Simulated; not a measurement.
Reactions of `CCOCN`.

Calculated with an electronic-structure code (gas phase, PBE0-D4/def2-TZVP geometries, no zero-point term in ΔE). CCSD(T)/CBS adds triple-zeta CCSD(T) − MP2 to the extrapolated MP2 energy (def2 sets, frozen cores). This one scheme is used for every species, atoms too. Functionals use def2-TZVPP. B3LYP here is the variant with VWN-RPA as its local correlation; programs differ in this. No spin–orbit coupling; open shells (•) take unrestricted orbitals. Spin–orbit coupling would lower the free atoms: a little for C, O. Elements past krypton have def2 core potentials. Bonds to In are less sure, by a few kJ/mol each and by 10 to 20 or more in all where they break to atoms, as the def2 sets lack core-valence functions. One conformer a species, not always the lowest.

```tsv
reaction	CCSD(T)/CBS(def2) (eV)
`CCOCN` + `CC(=N)N` → `CNC(C)=N` + `COCN`	0.34
`CCOCN` → `[CH2]` (triplet) + `COCN`	?
`CCOCN` + `CCC(=O)O` → `CCOCOC(=O)CC` + NH₃	0.08
`CCOCN` + H₂O → `NCOCO` + CH₄	0.36
`CCOCN` → 3 C• + 9 H• + N• + O•	55.05
`CCOCN` + `CCO` → `CCOCOCC` + NH₃	-0.04
`CCOCN` + H–F → `NCOCF` + CH₄	0.14
`CCOCN` → `[CH2]N`• + `CC[O]`•	?
`CCOCN` + `[OH][InH2]` → `NC[O][InH2]` + `CCO`	0.18
`CCOCN` + `C[SiH2]SS` → `C[SiH2]SSC` + `COCN`	?
```

Fill in the missing values. (Estimate.)

The program gave: `CCOCN` → `[CH2]` (triplet) + `COCN`: +4.66 eV; `CCOCN` → `[CH2]N`• + `CC[O]`•: +3.95 eV; `CCOCN` + `C[SiH2]SS` → `C[SiH2]SSC` + `COCN`: +0.09 eV.

Largest T1 diagnostic: 0.018, for `CC[O]`•.

Wall times of runs on species here (2 to 21 atoms): PBE0-D4/def2-TZVPP single point (21 runs), 0.15 to 21 s each on 2 to 4 threads, plus one NVIDIA H100 GPU for 3 of the runs; CCSD(T)/def2-TZVPP single point (21 runs), 0.25 s to 7.9 min each on 2 to 4 threads, plus one NVIDIA H100 GPU for 4 of the runs. They ran on various AMD EPYC, Arm Neoverse and Intel Xeon processors (where recorded). Some hosts and some GPUs were shared, so the times are rough. The program was a development build.
